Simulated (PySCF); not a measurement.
C$_{2}$H$_{2}$N (SMILES [CH2]C#N), doublet, at a GFN2-xTB geometry; MN15/cc-pVDZ in PySCF.

Starting point, a job that works:

Here is a job for PySCF.
```python
from pyscf import gto, scf, dft

mol = gto.Mole()
mol.atom = '''
    C     0.00333613   -0.16861170   -1.16204150
    C    -0.00051194    0.02587429    0.17832093
    N    -0.00381510    0.19281948    1.32887713
    H     0.93232340   -0.24906440   -1.69689616
    H    -0.92256280   -0.24424744   -1.70292033
'''
mol.basis = 'cc-pvdz'
mol.spin = 1
mol.verbose = 4
mol.build()

mf = dft.UKS(mol)
mf.xc = 'mn15'
mf.kernel()
mf.analyze()
```

It converges to -131.93327 Eh.

Edit:
```diff
 mf.xc = 'mn15'
-mf.kernel()
-mf.analyze()
+mf.kernel
+print('E =', mf.e_tot)
```

Task: What does the program do after this edit?

Result: mf.kernel was named but not called. No SCF is run; the script ends without an error and prints an energy of 0.

Edit:
```diff
+C    -0.00051194    0.02587429    0.17832093
```

Task: What happens when this is run?

Result: The line of atom 2 was pasted twice. The program stops before any SCF cycle: `RuntimeError: Ill geometry`.

Edit:
```diff
 mf.xc = 'mn15'
+mf.max_cycle = 4
 mf.kernel()
```

Task: What happens when this is run?

Result: max_cycle is too small for the SCF. The run doesn't converge: `SCF not converged.`.

Edit:
```diff
 '''
-mol.basis = 'cc-pvdz'
+mol.basis = 'cc-pdz'
 mol.spin = 1
```

Task: Predict the outcome of the edited job.

Result: The basis name is misspelt as cc-pdz. The program stops before any SCF cycle: `pyscf.lib.exceptions.BasisNotFoundError: cc-pdz`.
